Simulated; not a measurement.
Program: an electronic-structure code.

Input:

```yaml
crystal:
  periodic: [false, false, false]
  atoms:
    - { symbol: B, position_ang: [-0.007774, 0.003453, -0.04576] }
    - { symbol: C, position_ang: [-0.009731, 0.038996, 1.542491] }
    - { symbol: H, position_ang: [-1.022008, 0.077752, 1.973393] }
    - { symbol: H, position_ang: [0.484317, -0.860936, 1.946951] }
    - { symbol: H, position_ang: [0.548829, 0.906736, 1.929494] }
    - { symbol: "N", position_ang: [1.209352, 0.211883, -0.744394] }
    - { symbol: H, position_ang: [1.29912, 0.185161, -1.750129] }
    - { symbol: H, position_ang: [2.078723, 0.39811, -0.267599] }
    - { symbol: "N", position_ang: [-1.21128, -0.251054, -0.750104] }
    - { symbol: H, position_ang: [-2.088858, -0.402144, -0.276401] }
    - { symbol: H, position_ang: [-1.28069, -0.307956, -1.756442] }
basis:
  gaussian: { orbitals: def2-SVP }
hamiltonian:
  xc: pbe0
  dispersion: d4
md:
  timestep: 1.0
  n_steps: 25
  ensemble: nve
  temperature: 400.0
  initial_velocities: maxwell_boltzmann
  seed: 762494
  friction: 0.01
```

Command:

```bash
$ dft run input.yaml --threads 1 --pin off --max-ram 2048MiB --backend cpu --events-out ev --progress --plain --runs-dir out
```

Question: What does the program answer?

Answer: The input was rejected before any iteration.

```
Error: invalid value for `md.friction`: only applies to ensemble: nvt_langevin or npt_langevin — drop it or switch ensemble
```

Run time: the PBE0-D4/def2-SVP dynamics run behind this (11 atoms in its input) lasted 0.03 s of wall time on one thread of Arm Neoverse V1. The host was shared, so the time is rough. The program was a development build.
